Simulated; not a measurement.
Valence configurations of neutral dubnium (all share [Rn]). Calculated with a radial shooting solver on a logarithmic mesh with Libxc functionals: Dirac Kohn-Sham, PBE, spin-unpolarised, spherical densities, finite nucleus; open shells fill j = l - 1/2 first; Fermi nuclear charge, rms radius 5.96 fm (estimated from 0.836 A^(1/3) + 0.57 fm). Energies are relative to 5f14 6d3 7s2; eigenvalues in eV.

| valence | E (eV) | e(5f5/2) | e(5f7/2) | e(6d3/2) | e(7p1/2) | e(7p3/2) |
|---|---|---|---|---|---|---|
| 5f14 6d3 7s2 | 0.000 | -24.081 | -20.754 | -3.213 | - | - |
| 5f14 6d2 7s2 7p1 | 1.656 | -26.680 | -23.347 | -4.914 | -2.797 | - |
| 5f14 6d2 7s1 7p2 | 6.223 | -27.830 | -24.496 | -5.795 | -3.305 | - |
| 5f14 6d4 7s1 | 3.015 | -22.964 | -19.639 | -2.639 | - | - |
| 5f12 6d2 7s1 7p4 | 67.745 | -46.161 | -42.575 | -13.525 | -6.140 | -3.519 |
| 5f14 6d1 7s2 7p2 | 4.265 | -29.457 | -26.118 | -6.685 | -3.573 | - |
| 5f13.5 6d3 7s2 7p0.5 | 10.199 | -27.900 | -24.511 | -4.543 | -2.444 | - |
| 5f14 6d3 7s1 7p1 | 4.194 | -25.268 | -21.940 | -4.153 | -2.569 | - |
| 5f13 6d2 7s2 7p2 | 25.695 | -34.749 | -31.292 | -7.855 | -3.704 | - |
| 5f14 6d2.5 7s2 7p0.5 | 0.715 | -25.353 | -22.023 | -4.052 | -2.400 | - |

NIST lists [Rn] 5f14 6d3 7s2 as the ground configuration; this level of theory agrees among the configurations tried. The energies are those of spherical spin-averaged densities, not of single terms.

Timing: 10 timed runs behind this took 0.17 to 0.22 s of wall time each (median 0.21 s), on one thread (processor not recorded).
